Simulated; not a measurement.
`CC[SiH2]C=S` → `CCC=S` + `[SiH2]` at 700 K and 1 bar (silylene formation by 1,1-elimination).

Gas-phase electronic energies from the program, PBE0-D4/def2-TZVP geometries. CCSD(T)/CBS adds triple-zeta CCSD(T) − MP2 to the extrapolated MP2 energy (def2 sets, frozen cores). This one scheme is used for every species. One conformer a species, not always the lowest.

```csv
species,CCSD(T)/CBS energy (Eh),H − E (kJ/mol),S (J/(mol·K))
`CC[SiH2]C=S`,-805.80454,347.7,497.5
`CCC=S`,-515.52102,278.2,398.0
`[SiH2]`,-290.19011,56.3,240.4
```

H − E and S are ideal-gas, rigid-rotor, harmonic terms from PBE0-D4/def2-TZVP, for one conformer and one mirror image of each species. 1 Eh = 2625.50 kJ/mol, R = 8.31446 J/(mol·K).

Question: By hand: ΔE, ΔH, ΔS and ΔG.

Answer: ΔE = (-515.52102) + (-290.19011) − (-805.80454) = 0.09341 Eh = 245.2 kJ/mol. Δ(H − E) = 278.2 + 56.3 − 347.7 = -13.2, so ΔH = 232.0 kJ/mol. ΔS = 398.0 + 240.4 − 497.5 = 140.9 J/(mol·K). ΔG = 232.0 − 700 × (140.9)/1000 = 133.4 kJ/mol.

Question: By hand: the equilibrium constant, and the temperature at which ΔG would vanish if ΔH and ΔS stayed fixed.

Answer: log₁₀ K = −ΔG/(RT ln 10) = -10.0. ΔG = 0 at ΔH/ΔS = 1647 K.

The number of gas molecules changes by +1, which sets the sign of ΔS. A doubt of 5 kJ/mol in ΔE shifts log₁₀ K by 0.4 here. Other conformers and mirror images would add mixing entropy, several J/(mol·K) or more a flexible species. These are equilibria of isolated gas molecules and say nothing of rates. Largest T1 diagnostic: 0.014 (customary marks: 0.02 for closed shells, 0.045 for open ones).

Wall-clock times of runs on species here (3 to 13 atoms): PBE0-D4/def2-TZVP relaxation (3 runs), 1.3 to 34 s each; PBE0-D4/def2-TZVP vibrational analysis (3 runs), 0.9 s to 4.1 min each. They ran on 2 to 4 threads of AMD EPYC 7B13 or Arm Neoverse V1 (where recorded). Some hosts were shared with other jobs. The program was a development build.
